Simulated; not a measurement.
H2Al2Cl, SMILES `[AlH2][Al-][Cl]` (charge -1, multiplicity 3).

Z-matrix (Å, degrees):
```
Al
H 1 1.6181
H 1 1.6203 2 113.90
Al 1 2.5111 2 118.63 3 179.95
Cl 4 2.2206 1 121.41 2 179.96
```
Charge -1, spin multiplicity 3.

**Question.** Give the CASSCF energy and the corrected energy for frozen-core SC-NEVPT2@CASSCF(2e,2o)/aug-cc-pVTZ // PBE0-D3(BJ)/def2-TZVPD.

**Answer.** 
| Quantity | Result |
|---|---|
| CASSCF energy | -944.6042 Ha |
| corrected energy | -944.9482 Ha |
